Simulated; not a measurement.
Values are calculated unless marked as measured or tabulated.
Og, 118 electrons, occupied as [Rn] 5f14 6d10 7s2 7p6 (a chosen configuration; the ground configuration is not known). Code: a radial shooting solver on a logarithmic mesh with Libxc functionals. Model: scalar-relativistic Kohn-Sham, LDA (Slater exchange, Perdew-Wang correlation), spin-polarised, spherical densities, finite nucleus; Fermi nuclear charge, rms radius 6.14 fm (estimated from 0.836 A^(1/3) + 0.57 fm).

Unscreened Slater integrals over Kohn-Sham orbitals (cm^-1). They are taken over the spin-up orbitals.

\begin{tabular}{lr}
integral & value \\ \hline
F0(7p,7p) & 73652 \\
F2(7p,7p) & 39825 \\
F0(7p,7s) & 85595 \\
G1(7p,7s) & 39941 \\
F0(7p,6d) & 90461 \\
F2(7p,6d) & 30786 \\
G1(7p,6d) & 11716 \\
G3(7p,6d) & 9889.5 \\
F0(7p,6p) & 93072 \\
F2(7p,6p) & 23304 \\
G0(7p,6p) & 3422.3 \\
G2(7p,6p) & 4832.6 \\
F0(7s,7s) & 110360 \\
F0(7s,6d) & 124360 \\
G2(7s,6d) & 40745 \\
F0(7s,6p) & 131680 \\
G1(7s,6p) & 17585 \\
F0(6d,6d) & 152090 \\
F2(6d,6d) & 82156 \\
F4(6d,6d) & 55984 \\
F0(6d,6p) & 169390 \\
F2(6d,6p) & 86570 \\
G1(6d,6p) & 99529 \\
G3(6d,6p) & 63391 \\
F0(6p,6p) & 197160 \\
F2(6p,6p) & 108240 \\
\end{tabular}

Cost: the run behind this took 0.48 s of wall time on one thread (processor not recorded).
